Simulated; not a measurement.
## Si6Ge8H20 nanodot, form with Ge on one chosen set of sites (charge 0, multiplicity 1)

Calculation: PBE0-D3(BJ)/def2-SVP // PBE-D3(BJ)/def2-SVP.

- HOMO = -7.17 eV
- dipole moment = 0.09 D
- LUMO = -1.00 eV
- HOMO–LUMO gap = 6.17 eV
- vertical ionisation energy (Delta-SCF) = 8.30 eV
- total energy = -18359.8846 Ha
- cost = about 90 core-minutes (a rough figure)

Bonded distances (Å): Ge1–Si2 2.401, Ge1–Si3 2.404, Ge1–Si7 2.400, Ge1–H15 1.560, Si2–Ge4 2.401, Si2–Ge11 2.399, Si2–H16 1.512, Si3–Si5 2.354, Si3–Si12 2.355, Si3–H17 1.512, Ge4–Ge6 2.453, Ge4–Si9 2.400, Ge4–H18 1.560, Si5–Ge6 2.401, Si5–Ge10 2.401, Si5–H19 1.512, Ge6–Ge14 2.448, Ge6–H20 1.561, Si7–Ge8 2.399, Si7–H21 1.508, Si7–H22 1.509, Ge8–Si9 2.400, Ge8–Ge10 2.450, Ge8–H23 1.560, Si9–H24 1.509, Si9–H25 1.509, Ge10–H26 1.557, Ge10–H27 1.557, Ge11–Ge13 2.450, Ge11–H28 1.557, Ge11–H29 1.557, Si12–Ge13 2.401, Si12–H30 1.509, Si12–H31 1.509, Ge13–Ge14 2.448, Ge13–H32 1.560, Ge14–H33 1.557, Ge14–H34 1.557. Bond angles (°): Si2–Ge1–Si3 109.8, Si2–Ge1–Si7 109.4, Si2–Ge1–H15 108.9, Si3–Ge1–Si7 110.2, Si3–Ge1–H15 108.4, Si7–Ge1–H15 110.2, Ge1–Si2–Ge4 109.0, Ge1–Si2–Ge11 109.5, Ge1–Si2–H16 108.8, Ge4–Si2–Ge11 110.2, Ge4–Si2–H16 109.0, Ge11–Si2–H16 110.3, Ge1–Si3–Si5 110.1, Ge1–Si3–Si12 109.3, Ge1–Si3–H17 108.3, Si5–Si3–Si12 110.7, Si5–Si3–H17 108.7, Si12–Si3–H17 109.7, Si2–Ge4–Ge6 109.0, Si2–Ge4–Si9 110.0, Si2–Ge4–H18 109.3, Ge6–Ge4–Si9 109.4, Ge6–Ge4–H18 108.8, Si9–Ge4–H18 110.4, Si3–Si5–Ge6 109.7, Si3–Si5–Ge10 109.4, Si3–Si5–H19 108.9, Ge6–Si5–Ge10 109.7, Ge6–Si5–H19 109.0, Ge10–Si5–H19 110.0, Ge4–Ge6–Si5 109.0, Ge4–Ge6–Ge14 109.8, Ge4–Ge6–H20 108.8, Si5–Ge6–Ge14 109.4, Si5–Ge6–H20 109.2, Ge14–Ge6–H20 110.7, Ge1–Si7–Ge8 108.9, Ge1–Si7–H21 110.0, Ge1–Si7–H22 109.7, Ge8–Si7–H21 109.8, Ge8–Si7–H22 110.2, H21–Si7–H22 108.3, Si7–Ge8–Si9 110.0, Si7–Ge8–Ge10 108.9, Si7–Ge8–H23 109.8, Si9–Ge8–Ge10 109.4, Si9–Ge8–H23 109.6, Ge10–Ge8–H23 109.2, Ge4–Si9–Ge8 109.3, Ge4–Si9–H24 109.7, Ge4–Si9–H25 110.0, Ge8–Si9–H24 109.6, Ge8–Si9–H25 110.0, H24–Si9–H25 108.3, Si5–Ge10–Ge8 109.3, Si5–Ge10–H26 110.2, Si5–Ge10–H27 110.3, Ge8–Ge10–H26 109.5, Ge8–Ge10–H27 109.4, H26–Ge10–H27 108.0, Si2–Ge11–Ge13 109.0, Si2–Ge11–H28 110.2, Si2–Ge11–H29 110.5, Ge13–Ge11–H28 109.6, Ge13–Ge11–H29 109.5, H28–Ge11–H29 108.0, Si3–Si12–Ge13 109.9, Si3–Si12–H30 109.6, Si3–Si12–H31 110.1, Ge13–Si12–H30 109.6, Ge13–Si12–H31 109.4, H30–Si12–H31 108.2, Ge11–Ge13–Si12 110.0, Ge11–Ge13–Ge14 108.9, Ge11–Ge13–H32 109.4, Si12–Ge13–Ge14 109.1, Si12–Ge13–H32 109.6, Ge14–Ge13–H32 109.8, Ge6–Ge14–Ge13 107.9, Ge6–Ge14–H33 110.2, Ge6–Ge14–H34 110.0, Ge13–Ge14–H33 110.3, Ge13–Ge14–H34 110.3, H33–Ge14–H34 108.1.
Charge 0, spin multiplicity 1.
